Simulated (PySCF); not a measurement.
## How methods differ on the ionisation energy of Pu⁸³⁺

Pu⁸³⁺ [Ne] 3s1 (2S) → Pu⁸⁴⁺ [Ne] (1S), as a difference of total energies. All numbers are calculated (PySCF 2.14, the spin-free X2C one-electron Hamiltonian (Gaussian nucleus), in an uncontracted even-tempered set (16 s from 31 bohr⁻², ratio 2.5; 13 p from 40 bohr⁻², ratio 2.5; 4 d from 140 bohr⁻², ratio 2.7; 4 f from 220 bohr⁻², ratio 2.7)). Correlated levels: outer shells: 1s2 frozen; virtual orbitals above 40 to 60 times the deepest correlated orbital energy dropped. The calculations carry no spin-orbit coupling.

| method | ionisation energy (eV) |
| --- | --- |
| UHF | 12858.3 |
| MP2 (outer shells) | 12859.3 |
| SCS-MP2 (outer shells) | 12859.1 |
| CCSD (outer shells) | 12859.3 |
| CCSD(T) (outer shells) | 12859.3 |

Breit and QED terms and the two-electron picture change are absent.

For comparison: 12840 ± 190 eV (theoretical estimate listed by NIST; NIST Atomic Spectra Database, ionization energies).
